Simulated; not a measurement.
All-electron atom: the holmium ion Ho55+ in [Ne] 3s2. Method: Dirac Kohn-Sham, exchange-only B88, spin-unpolarised, spherical densities, point nucleus; computed with a radial shooting solver on a logarithmic mesh with Libxc functionals.

Normalised radial functions P(r) = r R(r) (large component), r in bohr:

r,3s1/2
0.001151,0.3052
0.001429,0.3608
0.001773,0.4243
0.0022,0.4957
0.002731,0.5742
0.003389,0.6581
0.004207,0.7438
0.005221,0.8256
0.006479,0.8948
0.007978,0.9378
0.009901,0.9418
0.01229,0.8842
0.01525,0.7430
0.01893,0.4985
0.02349,0.1419
0.02916,-0.3126
0.03618,-0.8138
0.04491,-1.2617
0.05574,-1.5104
0.06917,-1.3998
0.08585,-0.8242
0.1066,0.1731
0.1322,1.3358
0.1641,2.2437
0.2037,2.5194
0.2528,2.0939
0.3138,1.2905
0.3894,0.5701
0.4833,0.1703
0.5998,0.0318

3s1/2: eigenvalue -5461.1 eV, 2 radial nodes at r = 0.0252, 0.103 bohr, <r> = 0.207 bohr, 90 % of the charge inside 0.301 bohr.

Time and hardware: the run behind this took 0.05 s of wall time on one thread (processor not recorded).
